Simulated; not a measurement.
Relaxation of stibine (intended: SMILES [SbH3]; bond Sb1-H4 stretched by 1.4 A). Method: frozen-core MP2/def2-TZVP with def2 ECPs, restricted.

Input:
```yaml
crystal:
  periodic: [false, false, false]
  atoms:
    - { symbol: Sb, position_ang: [-0.2714, 0.0292, 0.953] }
    - { symbol: H, position_ang: [-1.1665, -1.0132, -0.0383] }
    - { symbol: H, position_ang: [-0.7557, 1.3096, -0.029] }
    - { symbol: H, position_ang: [2.1936, -0.3257, -0.8856] }
basis:
  gaussian: { orbitals: def2-TZVP }
correlation:
  method: mp2
scf:
  omitted_lower_state_checks: [cluster_reference, increment]
magnetization:
  spin_polarized: false
relax:
  f_tol: 0.004
  max_steps: 150
  escape_saddle: false
```

Output:

```
[...]
these checks for a lower state are left out or cut short: starts, cluster_reference, orbital_swaps, neighbouring_geometries, increment
integrals: 0.02 GiB planned
672 factors; integrals over basis functions are off by at most 8.5e-4 eV
mean field: 0.11 GiB planned
mean field evaluation 32: about -6555.7418 eV, gradient 4.0e-2 eV
mean field -6555.74181880 eV, -240.9190681996 hartree, gradient 3.0e-6 eV, S^2 0.000000; 0 other end points of the search recorded, 0 dependent functions left out; unrestricted orbitals would lower it
4 core orbitals not correlated
reference -6555.74181880 eV, -240.9190681996 hartree; 9, 9 occupied and 55, 55 virtual orbitals, 672 factors
densities: 0.09 GiB planned
second order -9.70299119 eV of doubles, -0.00000000 eV of singles
the calculation of the forces begins
relax step   3: F+E_penalty+E_count = -6565.44480999 eV  Δ(F+E_penalty+E_count) = -9.238e-1 eV  max|allowed force component| = 2.501e0 eV/Å  Δτ_max = 0.1952 Å  (36 SCF iters, accepted)
these checks for a lower state are left out or cut short: starts, cluster_reference, orbital_swaps, neighbouring_geometries, increment
integrals: 0.02 GiB planned
673 factors; integrals over basis functions are off by at most 7.7e-4 eV
mean field: 0.11 GiB planned
mean field -6556.68576801 eV, -240.9537576931 hartree, gradient 8.2e-7 eV, S^2 0.000000; 0 other end points of the search recorded, 0 dependent functions left out
4 core orbitals not correlated
reference -6556.68576801 eV, -240.9537576931 hartree; 9, 9 occupied and 55, 55 virtual orbitals, 673 factors
densities: 0.09 GiB planned
second order -9.64906430 eV of doubles, -0.00000000 eV of singles
the calculation of the forces begins
relax step   4: F+E_penalty+E_count = -6566.33483231 eV  Δ(F+E_penalty+E_count) = -8.900e-1 eV  max|allowed force component| = 2.414e0 eV/Å  Δτ_max = 0.1956 Å  (42 SCF iters, accepted)
these checks for a lower state are left out or cut short: starts, cluster_reference, orbital_swaps, neighbouring_geometries, increment
integrals: 0.02 GiB planned
672 factors; integrals over basis functions are off by at most 9.1e-4 eV
mean field: 0.11 GiB planned
mean field -6557.20518786 eV, -240.9728460205 hartree, gradient 1.0e-6 eV, S^2 0.000000; 0 other end points of the search recorded, 0 dependent functions left out
4 core orbitals not correlated
reference -6557.20518786 eV, -240.9728460205 hartree; 9, 9 occupied and 55, 55 virtual orbitals, 672 factors
densities: 0.09 GiB planned
second order -9.66083480 eV of doubles, -0.00000000 eV of singles
the calculation of the forces begins
relax step   5: F+E_penalty+E_count = -6566.86602265 eV  Δ(F+E_penalty+E_count) = -5.312e-1 eV  max|allowed force component| = 9.928e-1 eV/Å  Δτ_max = 0.1929 Å  (43 SCF iters, accepted)
these checks for a lower state are left out or cut short: starts, cluster_reference, orbital_swaps, neighbouring_geometries, increment
integrals: 0.02 GiB planned
672 factors; integrals over basis functions are off by at most 9.3e-4 eV
mean field: 0.11 GiB planned
mean field evaluation 64: about -6557.3969 eV, gradient 2.4e-6 eV
mean field -6557.39688971 eV, -240.9798909336 hartree, gradient 2.4e-6 eV, S^2 0.000000; 0 other end points of the search recorded, 0 dependent functions left out
4 core orbitals not correlated
reference -6557.39688971 eV, -240.9798909336 hartree; 9, 9 occupied and 55, 55 virtual orbitals, 672 factors
densities: 0.09 GiB planned
second order -9.69457407 eV of doubles, -0.00000000 eV of singles
the calculation of the forces begins
relax step   6: F+E_penalty+E_count = -6567.09146378 eV  Δ(F+E_penalty+E_count) = -2.254e-1 eV  max|allowed force component| = 2.806e-1 eV/Å  Δτ_max = 0.1965 Å  (34 SCF iters, accepted)
these checks for a lower state are left out or cut short: starts, cluster_reference, orbital_swaps, neighbouring_geometries, increment
integrals: 0.02 GiB planned
672 factors; integrals over basis functions are off by at most 9.2e-4 eV
mean field: 0.11 GiB planned
mean field -6557.39906526 eV, -240.9799708836 hartree, gradient 9.5e-7 eV, S^2 0.000000; 0 other end points of the search recorded, 0 dependent functions left out
4 core orbitals not correlated
reference -6557.39906526 eV, -240.9799708836 hartree; 9, 9 occupied and 55, 55 virtual orbitals, 672 factors
densities: 0.09 GiB planned
second order -9.70095828 eV of doubles, -0.00000000 eV of singles
the calculation of the forces begins
relax step   7: F+E_penalty+E_count = -6567.10002354 eV  Δ(F+E_penalty+E_count) = -8.560e-3 eV  max|allowed force component| = 1.569e-2 eV/Å  Δτ_max = 0.0328 Å  (35 SCF iters, accepted)
these checks for a lower state are left out or cut short: starts, cluster_reference, orbital_swaps, neighbouring_geometries, increment
integrals: 0.02 GiB planned
672 factors; integrals over basis functions are off by at most 9.2e-4 eV
mean field: 0.11 GiB planned
mean field -6557.39732473 eV, -240.9799069203 hartree, gradient 9.7e-7 eV, S^2 0.000000; 0 other end points of the search recorded, 0 dependent functions left out
4 core orbitals not correlated
reference -6557.39732473 eV, -240.9799069203 hartree; 9, 9 occupied and 55, 55 virtual orbitals, 672 factors
densities: 0.09 GiB planned
second order -9.70276706 eV of doubles, -0.00000000 eV of singles
the calculation of the forces begins
relax step   8: F+E_penalty+E_count = -6567.10009179 eV  Δ(F+E_penalty+E_count) = -6.825e-5 eV  max|allowed force component| = 4.192e-3 eV/Å  Δτ_max = 0.0032 Å  (27 SCF iters, accepted)
these checks for a lower state are left out or cut short: starts, cluster_reference, orbital_swaps, neighbouring_geometries, increment
integrals: 0.02 GiB planned
672 factors; integrals over basis functions are off by at most 9.2e-4 eV
mean field: 0.11 GiB planned
mean field -6557.39730080 eV, -240.9799060409 hartree, gradient 9.1e-6 eV, S^2 0.000000; 0 other end points of the search recorded, 0 dependent functions left out
4 core orbitals not correlated
reference -6557.39730080 eV, -240.9799060409 hartree; 9, 9 occupied and 55, 55 virtual orbitals, 672 factors
densities: 0.09 GiB planned
second order -9.70279162 eV of doubles, -0.00000000 eV of singles
the calculation of the forces begins
relax step   9: F+E_penalty+E_count = -6567.10009242 eV  Δ(F+E_penalty+E_count) = -6.297e-7 eV  max|allowed force component| = 1.930e-4 eV/Å  Δτ_max = 0.0002 Å  (21 SCF iters, accepted)
these checks for a lower state are left out or cut short: cluster_reference, increment
integrals: 0.02 GiB planned
672 factors; integrals over basis functions are off by at most 9.2e-4 eV
mean field: 0.11 GiB planned
mean field evaluation 96: about -6557.3951 eV, gradient 7.1e-1 eV
mean field -6557.39730080 eV, -240.9799060409 hartree, gradient 9.1e-6 eV, S^2 0.000000; 1 other end points of the search recorded, 0 dependent functions left out
4 core orbitals not correlated
reference -6557.39730080 eV, -240.9799060409 hartree; 9, 9 occupied and 55, 55 virtual orbitals, 672 factors
densities: 0.09 GiB planned
second order -9.70279162 eV of doubles, -0.00000000 eV of singles
the calculation of the forces begins
Total energy: -6567.10009242 eV, -241.3364770562 hartree
Atom 0 at     0.140072    -0.027874     0.694646 Å, force     0.000193    -0.000031     0.000031 eV/Å
Atom 1 at    -0.916744    -1.075790    -0.099564 Å, force    -0.000055    -0.000065    -0.000058 eV/Å
Atom 2 at    -0.527612     1.312400    -0.082286 Å, force    -0.000030     0.000079    -0.000057 eV/Å
Atom 3 at     1.304284    -0.208836    -0.512696 Å, force    -0.000108     0.000017     0.000084 eV/Å
Dipole moment:     0.009002    -0.001790     0.044662 e Å
Checks for a lower state left out: cluster_reference, increment
```

Vibrations at the relaxed geometry, end of the output:

```
4 core orbitals not correlated
reference -6557.39722679 eV, -240.9799033210 hartree; 9, 9 occupied and 55, 55 virtual orbitals, 676 factors
densities: 0.10 GiB planned
second order -9.70285066 eV of doubles, -0.00000000 eV of singles
the calculation of the forces begins
Total energy: -6567.10009282 eV, -241.3364770707 hartree
Atom 0 at     0.140072    -0.027874     0.694646 Å, force     0.000194    -0.000032     0.000031 eV/Å
Atom 1 at    -0.916744    -1.075790    -0.099564 Å, force    -0.000055    -0.000065    -0.000058 eV/Å
Atom 2 at    -0.527612     1.312400    -0.082286 Å, force    -0.000031     0.000080    -0.000057 eV/Å
Atom 3 at     1.304284    -0.208836    -0.512696 Å, force    -0.000109     0.000017     0.000084 eV/Å
Dipole moment:     0.009002    -0.001790     0.044662 e Å
Vibrations: 823.91 881.46 881.47 2065.39 2075.79 2075.83 cm⁻¹, zero-point energy 0.545769 eV
Checks for a lower state left out: cluster_reference, increment
```

Outcome: the intended bonds are there; minimum. Bonds are judged by distance (1.2 times the sum of covalent radii, 1.32 for bridging hydrogen, 1.5 where pieces are held stiffly; atoms across a flat four-ring of two O, N, S or halogen bridges, and doubly bridged s-block atoms, are not joined).
